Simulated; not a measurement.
Cost and result for the atomization energy of C3H3FO3, SMILES `O=C1OCC(F)O1` (10 atoms, 10 bonds).

```xyz
10

O    -0.501    2.640   -0.017
C    -0.268    1.484    0.018
O     0.919    0.929    0.316
C     0.789   -0.482    0.367
C    -0.562   -0.734   -0.282
F    -0.407   -1.100   -1.588
O    -1.188    0.504   -0.226
H     1.597   -0.945   -0.196
H     0.812   -0.813    1.408
H    -1.190   -1.483    0.200
```

The species carries charge 0 and has multiplicity 1. The geometry is a stationary point of PBE0-D4/def2-TZVP. Program: an electronic-structure code. All runs use 4 threads of an Arm Neoverse V1 on a shared host. Times are those of one run each, without the atoms' runs, and a repeat can differ threefold. Electronic energies, without spin–orbit coupling; frozen cores. CCSD(T)/CBS adds CCSD(T) − MP2 in def2-TZVPP to the MP2 limit, and its time is that of the two runs behind it. T1 = 0.014. B3LYP takes the VWN-RPA correlation (the form of Gaussian; ORCA's B3LYP/G).

CCSD(T)/CBS is a level of theory with its own doubt, some kJ/mol a heavy atom from the limit and from the frozen cores, so smaller differences don't rank the functionals.

| level | functions | wall time |
| --- | --- | --- |
| revPBE-D4/def2-TZVPP | 259 | 2.2 s |
| BLYP-D4/def2-TZVPP | 259 | 2.3 s |
| PBE-D4/def2-TZVPP (with forces) | 259 | 2.8 s |
| PBE0-D4/def2-TZVPP | 259 | 3.1 s |
| B3LYP-D4/def2-TZVPP (with forces) | 259 | 4.9 s |
| B2PLYP/def2-TZVPP | 259 | 6.5 s |
| PBE-QIDH/def2-TZVPP | 259 | 6.5 s |
| B97M-V/def2-TZVPP | 259 | 11 s |
| CCSD(T)/def2-SVP | 113 | 12 s |
| ωB97M-V/def2-TZVPP (with forces) | 259 | 12 s |
| MP2/def2-QZVPP | 489 | 27 s |
| CCSD(T)/def2-TZVPP | 259 | 5.6 min |
| CCSD(T)/CBS(def2) | – | 6.1 min |

(1) What atomization energy does each give, and how far from CCSD(T)/CBS? (An estimate is asked.)

Results:

(1) The program gave:
```tsv
level	atomization (kcal/mol)	difference from CCSD(T)/CBS	per bond
revPBE-D4/def2-TZVPP	1086.4	14.7	1.5
BLYP-D4/def2-TZVPP	1082.1	10.4	1.0
PBE-D4/def2-TZVPP (with forces)	1127.5	55.8	5.6
PBE0-D4/def2-TZVPP	1085.1	13.4	1.3
B3LYP-D4/def2-TZVPP (with forces)	1068.9	-2.8	-0.3
B2PLYP/def2-TZVPP	1062.1	-9.6	-1.0
PBE-QIDH/def2-TZVPP	1069.7	-2.0	-0.2
B97M-V/def2-TZVPP	1074.6	2.9	0.3
CCSD(T)/def2-SVP	1018.6	-53.1	-5.3
ωB97M-V/def2-TZVPP (with forces)	1079.4	7.7	0.8
MP2/def2-QZVPP	1103.7	32.0	3.2
CCSD(T)/def2-TZVPP	1040.6	-31.1	-3.1
CCSD(T)/CBS(def2)	1071.7	0.0	0.0
```

In def2-TZVPP, CCSD(T) changes the Hartree–Fock value by +321.4 kcal/mol (the triples alone add +25.1 kcal/mol) and MP2 changes it by +366.1 kcal/mol; breaking electron pairs costs correlation energy, which Hartree–Fock lacks. From BLYP to BHLYP (50 % exact exchange), in def2-TZVPP and without D4, the atomization energy moves by −64.8 kcal/mol: exact exchange takes away binding that semilocal exchange gives to molecules. Leaving LDA and LC-ωPBE aside and taking each functional with its dispersion term where it has one, the values, not all of them listed here, spread over 115.9 kcal/mol, from BHLYP-D4 to PBE-D4. LDA lies +174.9 kcal/mol from PBE without D4, its usual overbinding.
